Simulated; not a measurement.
**Telling isomers of CH3F3Sn apart by their spectra**

These gas-phase data were calculated for one isomer of CH3F3Sn at B3LYP-D3(BJ)/def2-SVP (harmonic, unscaled wavenumbers; equilibrium rotational constants with average atomic masses):

* rotational constants: 3.54, 1.976, 1.727 GHz
* all wavenumbers above 1500 cm⁻¹: 3111, 3039, 1922

Candidates:

(1) `F[C](F)(F)[SnH3]`, a singlet
(2) `[CH3][Sn]([F])([F])[F]`, a singlet
(3) `F[CH2][SnH]([F])[F]`, a singlet

Task: Assign the data to one candidate and say why.

Result: Candidate (3). The band at 1922 cm⁻¹ lies where the Sn–H stretch is expected; (2) has no mode between 1650 and 2000 cm⁻¹. The band at 3111 cm⁻¹ lies where the C–H stretch is expected; (1) has no mode between 2750 and 3290 cm⁻¹.

The same quantities for all candidates:

```tsv
	rotational constants (GHz)	wavenumbers above 1500 cm⁻¹	E above the lowest, B3LYP-D3(BJ)/def2-SVP (kcal/mol)
(1)	5.184, 1.408, 1.408	1940, 1940, 1924	69.8
(2)	2.802, 2.554, 2.554	3192, 3192, 3066	0.0
(3)	3.54, 1.976, 1.727	3111, 3039, 1922	38.3
```

Each candidate is one conformer. Atoms past krypton carry core potentials. Programs: an electronic-structure code.

Run times: 6 timed runs behind this (inputs of 8 atoms) took 8.1 to 69 s of wall time each (median 42 s), on 2 threads of Intel Xeon Platinum 8488C (Sapphire Rapids). Launch command: `dft run input.yaml --threads 2 --pin off --max-ram 4350MiB --events-out events.jsonl --progress --plain --runs-dir runs`. The hosts were shared, and the program was a development build.
